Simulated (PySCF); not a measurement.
**Calculated NMR parameters of CN([SiH3])[C@]12C[C@H]1C2**

```yaml
Formula: C5H11NSi
SMILES: CN([SiH3])[C@]12C[C@H]1C2
InChI: InChI=1S/C5H11NSi/c1-6(7)5-2-4(5)3-5/h4H,2-3H2,1,7H3/t4-,5-
Point_group_of_the_computed_structure: C1
Degrees_of_unsaturation: 2
Carbon_signals: 4
Proton_signals: 5
```

Mapped SMILES: `[CH3:1][N:2]([SiH3:3])[C@:4]12[CH2:5][C@H:6]1[CH2:7]2`. Hydrogens are named by the atom that carries them. Ha(C7) is cis to C5 on the ring; Ha(C5) is cis to C7 on the ring; Hb(C7) is trans to C5 on the ring; Hb(C5) is trans to C7 on the ring.

Computational details: NMR shieldings at PBE0/pcSseg-1/GIAO, GFN2-xTB structure, in PySCF (in vacuum, non-relativistic Hamiltonian, one averaged value for each set of equivalent atoms, one conformer).

References, each an isolated molecule treated in the same way: ¹H (σref 31.72) and ¹³C (σref 186.93) and ²⁹Si (σref 349.16) vs TMS; ¹⁵N (σref 267.73) vs NH3.

```tsv
carbon	δC, type	δH (multiplicity)	HMBC from (2–3 bonds)	span of the C tensor (ppm)
C1	42.2, CH3	2.96 (s)	H(Si3)	62
C4	33.9, C	–	H(Si3), H(C1), H(C6), Hb(C5)/Hb(C7), Ha(C5)/Ha(C7)	71
C5/C7	32.6, CH2	Hb(C5) 1.37 (m); Ha(C5) 0.50 (m)	H(C6), Hb(C5)/Hb(C7), Ha(C5)/Ha(C7)	44
C6	8.2, CH	2.35 (m)	Hb(C5)/Hb(C7), Ha(C5)/Ha(C7)	42
```

Other nuclei:
| atoms | nucleus | environment | δ (ppm) | σ (ppm) |
| --- | --- | --- | --- | --- |
| H(Si3) | ¹H | hydrogen on a silicon bonded to N | 4.60 | 27.12 |
| Si3 | ²⁹Si | silicon bonded to N, 3 H | -53.5 | 402.7 |
| N2 | ¹⁵N | nitrogen bonded to 2 C, Si | 1.9 | 265.8 |

1. Carbon types of the structure: 1 × C, 1 × CH, 2 × CH2, 1 × CH3, leaving 3 H on heteroatoms.
2. δC 42.2: methyl carbon bonded to N; deshielded by the electronegative neighbour.
3. δC 33.9, 32.6, 8.2: three-membered-ring carbon.
4. δH 4.60: hydrogen on a silicon bonded to N.
5. δH 2.96: hydrogen on a methyl carbon bonded to N; its carbon carries N, which withdraws density.
6. δH 2.35, 1.37, 0.50: hydrogen on a three-membered-ring carbon.

Shifts are as computed. Against solution values, carbons near 30 ppm lie about +3 ppm off and those near 130 ppm about +5 ppm. Of 1309 compounds with measured shifts, 239 miss one by over three times the rms of a fit or turn the order of signals round; such compounds aren't used in these exercises. Experimental scales use liquid or dissolved standards, which lie at an offset from isolated NH3 (liquid NH3: subtract about 20 ppm). Multiplicities follow the n + 1 count of equivalent neighbours, as no J values were calculated; m marks all less simple cases, F and P coupling included.

Time and hardware: the PBE0/pcSseg-1 NMR shielding run behind this (18 atoms in its input) took 52 s on one thread of Arm Neoverse N1, with a peak memory of 0.82 GiB. The host was shared with other jobs.
